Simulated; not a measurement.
**Loss of SiH4: Si2H4O2 → SiO2 + SiH4**

Species: Si2H4O2 `O[Si]O[SiH3]`, singlet; SiO2 (silicon dioxide molecule) `O=[Si]=O`, singlet; SiH4 `[SiH4]`, singlet. 

Shapes, held fixed at every level: PBE0-D4/def2-TZVP. Flexible molecules stand in one conformer, not always the lowest. Programs: an electronic-structure code. The zero-point and thermal change to 298 K, harmonic and unscaled (PBE0-D4/def2-TZVP), is -13.2 kJ/mol.

Problem. Estimate ΔH(298 K) of this reaction.

Solution. The highest level, CCSD(T)/CBS estimate, gives ΔH(298 K) = +306.4 kJ/mol; the levels span +277.7 to +357.9. The column of differences is taken from that level and isn't an error. No measured value is set beside it here. The CBS estimate extrapolates MP2 from def2-TZVPP and def2-QZVPP and adds CCSD(T) − MP2 in the triple-zeta set, cores frozen. Core time is wall time times threads, on shared x86 and Arm servers, and rough.

```tsv
level	kind	ΔH(298 K) (kJ/mol)	less CCSD(T)/CBS estimate	core time (sum over the molecules)
HF/def2-TZVPP	Hartree–Fock	+357.9	+51.5	–
r2SCAN-D4/def2-TZVPP	meta-GGA	+292.5	-13.9	16 s
BHLYP-D4/def2-TZVPP	global hybrid	+348.2	+41.8	11 s
r2SCAN0-D4/def2-TZVPP	global hybrid	+324.8	+18.4	15 s
MP2/def2-SVP	perturbation theory	+277.7	-28.7	–
CCSD(T)/def2-SVP	coupled cluster or CI	+296.2	-10.2	8.3 s
CCSD(T)/CBS estimate	coupled cluster or CI	+306.4	0.0	92 s
```

Cost: 18 of the runs behind this (inputs of 3 to 8 atoms) took 0.15 to 83 s of wall time each (median 1.7 s), on 2 threads of AMD EPYC 7R13 (where recorded), plus one NVIDIA H100 GPU for one of the runs. Some hosts and some GPUs were shared with other jobs. The program was a development build.
